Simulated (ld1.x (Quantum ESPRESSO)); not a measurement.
## Cutoff test, At, RRKJ

```
Element                 : At
Generator               : ld1.x (Quantum ESPRESSO) 7.5
Type                    : norm-conserving RRKJ (Kleinman–Bylander form)
Functional              : PBE
Relativity              : scalar-relativistic
Frozen core             : [Xe] 4f14
Valence charge          : 17
Reference configuration : 5d10 6s2 6p5
Partial waves           : 6p (bound): rc 1.65 bohr; 5d (bound): rc 1.40 bohr; 6s (bound): rc 1.35 bohr
Local potential         : the s channel
Core correction         : none
rho0                    : 0.02
```

The pseudo-atom Hamiltonian at the reference potential is diagonalised in spherical Bessel functions j_l(qr) that vanish at 20 bohr, with q² up to the cutoff. All-electron valence levels (Ry): 6p -0.4900, 5d -2.9123, 6s -1.4240.

How do the lowest levels (Ry) of each channel move with the cutoff, and are there ghosts?

```tsv
cutoff (Ry)	p #1	p #2	p #3	d #1	s #1	s #2	f #1	f #2	Σ f·Δε (mRy)
8	-2.1162	0.0024	0.0903	-0.3132	-1.1726	-0.0326	0.1138	0.2366	28956.2
18	-101.6574	-0.3382	0.0324	-1.4687	-1.2378	-0.0369	0.1138	0.2365	15568.6
30	-190.2904	-0.4586	0.0268	-2.4941	-1.3427	-0.0450	0.1138	0.2365	4502.8
50	-207.5064	-0.4896	0.0253	-2.9072	-1.4160	-0.0573	0.1138	0.2365	69.1
70	-229.6733	-0.4899	0.0253	-2.9113	-1.4177	-0.0579	0.1138	0.2365	23.8
110	-232.0227	-0.4900	0.0253	-2.9122	-1.4205	-0.0583	0.1138	0.2365	8.3
160	-234.3183	-0.4900	0.0253	-2.9123	-1.4225	-0.0585	0.1138	0.2365	3.1
260	-235.4056	-0.4900	0.0253	-2.9124	-1.4238	-0.0587	0.1138	0.2365	0.3
400	-235.5263	-0.4900	0.0253	-2.9124	-1.4239	-0.0587	0.1138	0.2365	0.0
```

Result: ghost state, extra bound levels that the all-electron valence spectrum of the same l lacks: p at -3204.5 eV (a true bound ghost makes a file unfit for plane-wave use); 10 mRy is reached at 110 Ry and 1 mRy at 200 Ry.

The calculation behind this needed 2.9 s of wall time on one thread (processor not recorded).
